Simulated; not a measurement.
Results of a calculation; reference values are marked as such.
Species: the palladium ion Pd4+. Configuration: [Kr] 4d6 (the NIST ground configuration). Code: a radial shooting solver on a logarithmic mesh with Libxc functionals. Model: scalar-relativistic Kohn-Sham, Wu-Cohen GGA, spin-polarised, spherical densities, point nucleus; open shells are filled with parallel spins first (spin-orbit coupling, left out, can overturn this in heavy ions).

Normalised radial functions P(r) = r R(r), r in bohr:

r,4s up,4s down,5s down
0.003309,0.1228,0.1235,0.0507
0.005056,0.1676,0.1685,0.0691
0.007665,0.2161,0.2174,0.0891
0.01162,0.2563,0.2578,0.1057
0.01775,0.2602,0.2617,0.1073
0.02691,0.1836,0.1847,0.0756
0.0408,-0.0104,-0.0105,-0.0046
0.06185,-0.2854,-0.2871,-0.1180
0.0945,-0.4388,-0.4413,-0.1802
0.1433,-0.1612,-0.1618,-0.0628
0.2172,0.4624,0.4653,0.1942
0.3318,0.6009,0.6035,0.2313
0.503,-0.2991,-0.3039,-0.1658
0.7625,-1.1706,-1.1744,-0.4142
1.156,-0.9207,-0.9165,0.0797
1.766,-0.2663,-0.2645,0.7240
2.677,-0.0251,-0.0256,0.6508
4.059,-0.0005,-0.0005,0.1965
6.202,0.0000,0.0000,0.0144

4s up: eigenvalue -144.48 eV, 3 radial nodes at r = 0.0401, 0.161, 0.451 bohr, <r> = 0.933 bohr, 90 % of the charge inside 1.35 bohr. 4s down: eigenvalue -141.09 eV, 3 radial nodes at r = 0.0401, 0.161, 0.451 bohr, <r> = 0.930 bohr, 90 % of the charge inside 1.35 bohr. 5s down (empty): eigenvalue -40.531 eV, 4 radial nodes at r = 0.0400, 0.160, 0.436, 1.11 bohr, <r> = 2.26 bohr, 90 % of the charge inside 3.22 bohr.

Run time: the run behind this took 0.29 s of wall time on one thread (processor not recorded).
